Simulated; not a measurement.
Energy difference R1 → P1, each structure at its B3LYP-D3(BJ)/def2-TZVP stationary point, reached from a drawn start; harmonic modes at that level show minima.
R1, H8O2Si2 (SMILES O.[SiH3]O[SiH3]) (charge 0, multiplicity 1):
| atom | x (Å) | y (Å) | z (Å) |
|---|---|---|---|
| Si | 1.2508 | 1.0023 | 0.2581 |
| O | -0.1811 | 0.1917 | 0.0903 |
| Si | -1.7841 | 0.4880 | -0.1669 |
| H | 1.9273 | 1.0993 | -1.0513 |
| H | 0.9764 | 2.3622 | 0.7789 |
| H | 2.0884 | 0.2554 | 1.2170 |
| H | -2.5194 | -0.7539 | 0.1452 |
| H | -2.0096 | 0.8709 | -1.5782 |
| H | -2.2346 | 1.5860 | 0.7185 |
| O | 0.9522 | -2.4731 | -0.4916 |
| H | 1.1204 | -2.9247 | 0.3412 |
| H | 0.4133 | -1.7042 | -0.2614 |
P1, H8O2Si2 (SMILES O[SiH3].O[SiH3]) (charge 0, multiplicity 1, Z-matrix in Å and degrees):
```
O
H 1 0.9603
Si 1 1.6578 2 118.55
H 3 1.4743 1 105.72 2 177.42
H 3 1.4825 4 110.20 1 -120.56
H 3 1.4834 4 110.28 5 -119.52
Si 1 2.9888 2 103.63 3 -126.33
O 7 1.6587 2 163.72 1 172.77
H 8 0.9597 7 118.33 2 79.34
H 7 1.4714 8 104.97 9 -178.75
H 7 1.4831 10 111.44 8 -119.31
H 7 1.4840 10 111.34 11 -121.43
```

P less R. No zero-point or thermal terms. One arrangement of each flexible species, with no search for the lowest. No counterpoise correction.

Cores are frozen in the correlated methods.

Codes used: the program. Each number belongs to the level named beside it.

Total energies in hartree:

| structure | PBE/def2-TZVPPD | r2SCAN/def2-TZVPPD | CCSD(T)/aug-cc-pV(T+d)Z |
|---|---|---|---|
| R1 | -733.925033 | -734.275551 | -733.284841 |
| P1 | -733.917605 | -734.267746 | -733.275465 |

Question: Work out the reaction energy at each level in kJ/mol (1 hartree = 2625.49964 kJ/mol), and say how far PBE/def2-TZVPPD lies from CCSD(T)/aug-cc-pV(T+d)Z.

Answer: 
- PBE/def2-TZVPPD: (-733.917605) − (-733.925033) = 0.007428 hartree = 19.5 kJ/mol
- r2SCAN/def2-TZVPPD: (-734.267746) − (-734.275551) = 0.007805 hartree = 20.5 kJ/mol
- CCSD(T)/aug-cc-pV(T+d)Z: (-733.275465) − (-733.284841) = 0.009376 hartree = 24.6 kJ/mol
PBE/def2-TZVPPD less CCSD(T)/aug-cc-pV(T+d)Z: -5.1 kJ/mol. CCSD(T)/aug-cc-pV(T+d)Z is the level counted from, the highest shown, and no exact or measured value.
